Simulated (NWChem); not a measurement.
System: AlH₃OF₂; SMILES of its parts O.[F][AlH][F]

Input file for NWChem:

```
start job
memory heap 200 mb stack 900 mb global 1100 mb
geometry units angstroms noautoz
  Al    -0.242658    -0.503040     0.000000
  H     -0.488271    -2.064700     0.000000
  F     -0.473584     0.382840    -1.428837
  F     -0.473584     0.382840     1.428837
  O      1.720492    -0.072455     0.000000
  H      1.794736     0.518767    -0.781543
  H      1.794736     0.518767     0.781543
end
basis spherical
  * library 3-21g
end
dft
  xc xtpss03 ctpss03
  iterations 150
  mulliken
end
task dft energy
```

Parts of the log:

```
             Northwest Computational Chemistry Package (NWChem) 7.3.0
             --------------------------------------------------------

 CS  symmetry detected

                             Geometry "geometry" -> ""
                             -------------------------

 Output coordinates in angstroms (scale by  1.889725989 to convert to a.u.)

  No.       Tag          Charge          X              Y              Z
 ---- ---------------- ---------- -------------- -------------- --------------
    1 Al                  13.0000    -0.33911850    -0.49287825     0.00000000
    2 H                    1.0000    -0.49706481    -2.06582474     0.00000000
    3 F                    9.0000    -0.61919627     0.37871032     1.42883700
    4 F                    9.0000    -0.61919627     0.37871032    -1.42883700
    5 O                    8.0000     1.59689702     0.04675614     0.00000000
    6 H                    1.0000     1.63798097     0.64120356     0.78154300
    7 H                    1.0000     1.63798097     0.64120356    -0.78154300

 Effective nuclear repulsion energy (a.u.)     175.1602351343

      Symmetry information
      --------------------

 Group name             Cs
 Group number              2
 Group order               2
 No. of unique centers     5

                                 NWChem DFT Module
                                 -----------------

 Summary of "ao basis" -> "ao basis" (spherical)
 ------------------------------------------------------------------------------
       Tag                 Description            Shells   Functions and Types
 ---------------- ------------------------------  ------  ---------------------
 Al                          3-21g                   7       13   4s3p
 H                           3-21g                   2        2   2s
 F                           3-21g                   5        9   3s2p
 O                           3-21g                   5        9   3s2p

      Symmetry analysis of basis
      --------------------------

        a'         30
        a"         16

            General Information
            -------------------
          SCF calculation type: DFT
          Wavefunction type:  closed shell.
          No. of atoms     :     7
          No. of electrons :    42
           Alpha electrons :    21
            Beta electrons :    21
          Charge           :     0
          Spin multiplicity:     1
          Use of symmetry is: on ; symmetry adaption is: on
          Maximum number of iterations: 150
          AO basis - number of functions:    46
                     number of shells:    28
          Convergence on energy requested:  1.00D-06
          Convergence on density requested:  1.00D-05
          Convergence on gradient requested:  5.00D-04

              XC Information
              --------------
                  TPSS metaGGA Exchange Functional  1.000
             TPSS03 metaGGA Correlation Functional  1.000

             Grid Information
             ----------------
          Grid used for XC integration:  medium
          Radial quadrature: Mura-Knowles
          Angular quadrature: Lebedev.
          Tag              B.-S. Rad. Rad. Pts. Rad. Cut. Ang. Pts.
          ---              ---------- --------- --------- ---------
          Al                  1.25       88           8.0       590
          H                   0.35       45           9.0       434
          F                   0.50       49           8.0       434
          O                   0.60       49           8.0       434
          Grid pruning is: on
          Number of quadrature shells:   276
          Spatial weights used:  Erf1

      Superposition of Atomic Density Guess
      -------------------------------------

 Sum of atomic energies:        -514.12758927

      Non-variational initial energy
      ------------------------------

 Total energy =    -514.470030
 1-e energy   =   -1065.222277
 2-e energy   =     375.592012
 HOMO         =      -0.430553
 LUMO         =       0.042463

      Symmetry analysis of molecular orbitals - initial
      -------------------------------------------------

  Numbering of irreducible representations:

     1 a'          2 a"

  Orbital symmetries:

     1 a'          2 a'          3 a"          4 a'          5 a'
     6 a"          7 a'          8 a'          9 a'         10 a"
    11 a'         12 a'         13 a"         14 a"         15 a'
    16 a'         17 a"         18 a"         19 a'         20 a'
    21 a'         22 a'         23 a'         24 a"         25 a'
    26 a'         27 a"         28 a'         29 a'         30 a'
    31 a"

     ---------------------------------------------
      Total Density - Mulliken Population Analysis
     ---------------------------------------------

    Atom       Charge   Shell Charges
 -----------   ------   -------------------------------------------------------
    1 Al  13    11.59   2.00  1.98  5.87  0.55  0.67  0.32  0.19
    2 H    1     1.19   0.37  0.81
    3 F    9     9.72   1.98  0.46  2.66  1.51  3.11
    4 F    9     9.72   1.98  0.46  2.66  1.51  3.11
    5 O    8     8.82   1.99  0.42  2.19  1.41  2.81
    6 H    1     0.48   0.30  0.18
    7 H    1     0.48   0.30  0.18

   convergence    iter        energy       DeltaE   RMS-Dens  Diis-err
 ---------------- ----- ----------------- --------- --------- ---------
 d= 0,ls=0.0,diis     1   -516.3592414890 -6.92D+02  4.73D-02  1.08D+00
 d= 0,ls=0.0,diis     2   -516.1077746254  2.51D-01  2.83D-02  4.48D+00
 d= 0,ls=0.0,diis     3   -516.4911839161 -3.83D-01  3.21D-03  2.56D-02
 d= 0,ls=0.0,diis     4   -516.4908339387  3.50D-04  1.57D-03  3.21D-02
 d= 0,ls=0.0,diis     5   -516.4935179805 -2.68D-03  1.45D-04  2.32D-05
  Resetting Diis
 d= 0,ls=0.0,diis     6   -516.4935220381 -4.06D-06  2.97D-05  9.38D-07
 d= 0,ls=0.0,diis     7   -516.4935222462 -2.08D-07  6.94D-06  4.12D-08

         Total DFT energy =     -516.493522246157
      One electron energy =    -1067.963850283401
           Coulomb energy =      425.670718916889
    Exchange-Corr. energy =      -49.360626013911
 Nuclear repulsion energy =      175.160235134266

 Numeric. integr. density =       41.999994039598

                  Occupations of the irreducible representations
                  ----------------------------------------------

                     irrep           alpha         beta
                     --------     --------     --------
                     a'               14.0         14.0
                     a"                7.0          7.0

                       DFT Final Molecular Orbital Analysis
                       ------------------------------------

 Vector   19  Occ=2.000000D+00  E=-2.809614D-01  Symmetry=a"
              MO Center= -6.1D-01,  3.7D-01,  7.1D-15, r^2= 2.5D+00
   Bfn.  Coefficient  Atom+Function         Bfn.  Coefficient  Atom+Function
  ----- ------------  ---------------      ----- ------------  ---------------
    22      0.370903  3 F  px                31     -0.370903  4 F  px
    18      0.323812  3 F  px                27     -0.323812  4 F  px
    23      0.199335  3 F  py                32     -0.199335  4 F  py
    19      0.177119  3 F  py                28     -0.177119  4 F  py
    44      0.094315  6 H  s                 46     -0.094315  7 H  s

 Vector   20  Occ=2.000000D+00  E=-2.784545D-01  Symmetry=a"
              MO Center= -6.0D-01,  3.4D-01,  6.7D-12, r^2= 2.5D+00
   Bfn.  Coefficient  Atom+Function         Bfn.  Coefficient  Atom+Function
  ----- ------------  ---------------      ----- ------------  ---------------
    24      0.288139  3 F  pz                33      0.288139  4 F  pz
    20      0.247580  3 F  pz                29      0.247580  4 F  pz
    23     -0.239153  3 F  py                32      0.239153  4 F  py
    19     -0.219635  3 F  py                28      0.219635  4 F  py
    22      0.205671  3 F  px                31     -0.205671  4 F  px

 Vector   21  Occ=2.000000D+00  E=-2.671264D-01  Symmetry=a'
              MO Center= -5.1D-01, -6.6D-01, -5.1D-12, r^2= 3.2D+00
   Bfn.  Coefficient  Atom+Function         Bfn.  Coefficient  Atom+Function
  ----- ------------  ---------------      ----- ------------  ---------------
    15      0.489783  2 H  s                 23      0.310919  3 F  py
    32      0.310919  4 F  py                19      0.275962  3 F  py
    28      0.275962  4 F  py                14      0.203271  2 H  s
    12      0.146704  1 Al py                 8     -0.123407  1 Al py
    10      0.106489  1 Al s                  2     -0.079756  1 Al s

 Vector   22  Occ=0.000000D+00  E=-1.356520D-02  Symmetry=a'
              MO Center=  1.2D+00,  4.4D-01, -3.1D-14, r^2= 3.3D+00
   Bfn.  Coefficient  Atom+Function         Bfn.  Coefficient  Atom+Function
  ----- ------------  ---------------      ----- ------------  ---------------
    39      0.864058  5 O  s                 10     -0.604415  1 Al s
    44     -0.504620  6 H  s                 46     -0.504620  7 H  s
    41      0.293268  5 O  py                15      0.257742  2 H  s
    11     -0.233966  1 Al px                37      0.187298  5 O  py
    12     -0.179305  1 Al py                21      0.164934  3 F  s

 Vector   23  Occ=0.000000D+00  E= 2.767228D-02  Symmetry=a'
              MO Center= -1.2D+00, -4.2D-01, -3.9D-14, r^2= 3.6D+00
   Bfn.  Coefficient  Atom+Function         Bfn.  Coefficient  Atom+Function
  ----- ------------  ---------------      ----- ------------  ---------------
    11      0.753603  1 Al px                10     -0.534553  1 Al s
    15      0.336312  2 H  s                  7      0.261209  1 Al px
    21      0.241587  3 F  s                 30      0.241587  4 F  s
    39     -0.197130  5 O  s                 22     -0.154576  3 F  px
    31     -0.154576  4 F  px                24     -0.130044  3 F  pz

 Vector   24  Occ=0.000000D+00  E= 6.573511D-02  Symmetry=a"
              MO Center=  5.0D-03, -4.4D-01, -2.1D-15, r^2= 5.7D+00
   Bfn.  Coefficient  Atom+Function         Bfn.  Coefficient  Atom+Function
  ----- ------------  ---------------      ----- ------------  ---------------
    13      0.966158  1 Al pz                21     -0.360201  3 F  s
    30      0.360201  4 F  s                 42     -0.295380  5 O  pz
    44      0.265481  6 H  s                 46     -0.265481  7 H  s
    38     -0.197189  5 O  pz                 9      0.124260  1 Al pz
    23      0.103941  3 F  py                32     -0.103941  4 F  py

     ---------------------------------------------
      Total Density - Mulliken Population Analysis
     ---------------------------------------------

    Atom       Charge   Shell Charges
 -----------   ------   -------------------------------------------------------
    1 Al  13    12.12   2.00  1.97  5.86  0.64  1.10  0.20  0.35
    2 H    1     1.25   0.41  0.84
    3 F    9     9.42   1.98  0.44  2.48  1.53  2.98
    4 F    9     9.42   1.98  0.44  2.48  1.53  2.98
    5 O    8     8.61   1.98  0.43  2.14  1.48  2.58
    6 H    1     0.59   0.41  0.18
    7 H    1     0.59   0.41  0.18

     -------------------------------------------
      Total Density - Lowdin Population Analysis
     -------------------------------------------

    Atom       Charge   Shell Charges
 -----------   ------   -------------------------------------------------------
    1 Al  13    12.46   2.00  1.95  5.81  0.55  1.19  0.36  0.60
    2 H    1     1.17   0.44  0.73
    3 F    9     9.32   1.98  0.61  2.48  1.24  3.02
    4 F    9     9.32   1.98  0.61  2.48  1.24  3.02
    5 O    8     8.30   1.98  0.58  2.10  1.03  2.61
    6 H    1     0.71   0.42  0.29
    7 H    1     0.71   0.42  0.29

     Multipole analysis of the density
     ---------------------------------

     L   x y z        total         alpha         beta         nuclear
     -   - - -        -----         -----         ----         -------
     0   0 0 0     -0.000000    -21.000000    -21.000000     42.000000

     1   1 0 0      1.355879      0.677939      0.677939      0.000000
     1   0 1 0      0.664520      0.332260      0.332260      0.000000
     1   0 0 1      0.000000      0.000000      0.000000      0.000000

     2   2 0 0    -18.266731    -70.573469    -70.573469    122.880207
     2   1 1 0      3.466358     -1.260570     -1.260570      5.987499
     2   1 0 1     -0.000000     -0.000000     -0.000000      0.000000
     2   0 2 0    -22.565987    -30.650784    -30.650784     38.735580
     2   0 1 1      0.000000      0.000000      0.000000      0.000000
     2   0 0 2    -24.283146    -79.938179    -79.938179    135.593212
```

Level: TPSS/3-21G. Coordinates come from a PBE-D3(BJ)/def2-SVP optimisation.
